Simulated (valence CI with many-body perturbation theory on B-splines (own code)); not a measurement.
## Hyperfine factors and g values of Fl109+

Computed by valence CI with perturbative core correlation (CI+MBPT): three valence electrons over a frozen Dirac-Fock core [He], radial functions for each j: 11 s, 11 p, 10 d, 8 f, 5 g, 2 h, with the one-electron correlation potential Σ1, the two-electron term Σ2, the three-electron term Σ3, Breit, model QED; selected CI, second order for the rest, scaled by the run's own slope (own B-spline code, finite nucleus).

No measured spectrum was set against this ion. As an estimate, large intervals hold to a few tenths of a per cent, small ones and those within an open d or f shell to about a per cent. The start configuration was taken from a lighter ion of the sequence.

A/g_I is the dipole constant over the nuclear g factor μ/I (μ in nuclear magnetons, uniformly magnetised nucleus), B/Q the quadrupole constant per barn. Both hold the static response of the core; the bare values leave it out. Large factors of s and p1/2 electrons are usually good to 5 to 10 %; those of open d and f shells near neutrality can be off by tens of per cent, and small factors of p3/2, d and f electrons come from cancelling terms and can be off by a factor of two or in sign, in half-filled shells by more. B is blank for J = 1/2, where it vanishes, and for nearly pure S terms. Energies count from the lowest level.

Levels are named by their leading jj configuration (3d3/2^4 stands for four electrons in 3d with j = 3/2), which in mixed levels can hold well under half, so a name can repeat and another be missing. Letters in brackets count levels of one name in rising energy.

```
                     Level  E (× 10³ cm⁻¹)      g  A/g_I (MHz)  A/g_I bare  B/Q (MHz/b)  B/Q bare
        (2s^2 2p1/2) J=1/2            0.00  0.516     1.30e+08    1.30e+08                       
        (2s 2p1/2^2) J=1/2          3907.8  1.872     3.00e+08    2.97e+08                       
        (2s^2 2p3/2) J=3/2          102180  1.242      3640000     3700000      8130000   8140000
(2s 2p1/2 2p3/2) J=3/2 [a]          104470  1.557     6.07e+07    6.00e+07      6220000   6230000
    (2s 2p1/2 2p3/2) J=5/2          104720  1.223     8.86e+07    8.81e+07      7710000   7720000
(2s 2p1/2 2p3/2) J=3/2 [b]          106010  0.914      3130000     3560000      3780000   3790000
    (2s 2p1/2 2p3/2) J=1/2          106070  1.274    -1.38e+08   -1.37e+08                       
     (2p1/2^2 2p3/2) J=3/2          109930  1.245      3430000     3610000      7980000   7990000
        (2s 2p3/2^2) J=5/2          206990  1.363     6.36e+07    6.31e+07       390000    391000
        (2s 2p3/2^2) J=1/2          208710  1.849     3.04e+08    3.01e+08                       
        (2s 2p3/2^2) J=3/2          208740  1.120    -5.65e+07   -5.57e+07      -324000   -324000
     (2p1/2 2p3/2^2) J=3/2          211220  1.388    -2.21e+07   -2.18e+07       162000    162000
     (2p1/2 2p3/2^2) J=5/2          211290  1.097     2.90e+07    2.91e+07        -9670     -9680
     (2p1/2 2p3/2^2) J=1/2          212290  0.515     1.31e+08    1.31e+08                       
           (2s^2 3s) J=1/2          264380  1.940     8.93e+07    8.87e+07                       
        (2s^2 3p1/2) J=1/2          265500  0.622     4.09e+07    4.08e+07                       
   (2s 2p1/2 3s) J=1/2 [a]          266510  2.330     1.90e+08    1.88e+08                       
       (2s 2p1/2 3s) J=3/2          266730  1.440     1.74e+08    1.73e+08      -269000   -269000
(2s 2p1/2 3p1/2) J=1/2 [a]          267360  0.176      4830000     5550000                       
   (2s 2p1/2 3s) J=1/2 [b]          267460  0.532     1.57e+08    1.56e+08                       
    (2s 2p1/2 3p1/2) J=3/2          267550  0.994     1.58e+08    1.57e+08      -251000   -251000
(2s 2p1/2 3p1/2) J=1/2 [b]          268650  1.815     3.08e+08    3.06e+08                       
        (2p1/2^2 3s) J=1/2          271120  1.943     8.85e+07    8.77e+07                       
     (2p1/2^2 3p1/2) J=1/2          271820  0.605     4.14e+07    4.14e+07                       
        (2s^2 3p3/2) J=3/2          295720  1.293      1180000     1210000      2780000   2790000
        (2s^2 3d3/2) J=3/2          296440  0.760       787000      790000       553000    555000
(2s 2p1/2 3p3/2) J=3/2 [a]          297820  1.396     1.57e+07    1.55e+07      2710000   2720000
    (2s 2p1/2 3p3/2) J=5/2          298060  1.252     8.76e+07    8.69e+07      2510000   2510000
(2s 2p1/2 3p3/2) J=3/2 [b]          298180  1.161     4.42e+07    4.40e+07       798000    798000
    (2s 2p1/2 3p3/2) J=1/2          298230  1.362    -1.43e+08   -1.42e+08                       
(2s 2p1/2 3d3/2) J=3/2 [a]          298440  0.590    -1.78e+07   -1.75e+07       524000    525000
    (2s 2p1/2 3d3/2) J=5/2          298690  0.933     8.73e+07    8.67e+07       296000    298000
(2s 2p1/2 3d3/2) J=3/2 [b]          298840  1.046     7.67e+07    7.60e+07       318000    319000
    (2s 2p1/2 3d3/2) J=1/2          298910  0.471    -1.44e+08   -1.43e+08                       
     (2p1/2^2 3p3/2) J=3/2          302200  1.292      1000000     1050000      2740000   2740000
        (2s^2 3d5/2) J=5/2          302510  1.163       248000      248000       507000    509000
     (2p1/2^2 3d3/2) J=3/2          302760  0.759       641000      640000       525000    527000
(2s 2p1/2 3d5/2) J=5/2 [a]          304510  1.282     1.73e+07    1.70e+07       500000    502000
    (2s 2p1/2 3d5/2) J=7/2          304760  1.171     6.23e+07    6.18e+07       237000    238000
(2s 2p1/2 3d5/2) J=5/2 [b]          304900  1.044      8030000     8090000       576000    578000
```

Time and hardware: the run behind this needed 2.1 min (wall time) on one thread of Arm Neoverse V1. The host was shared with other jobs, which can slow a run.
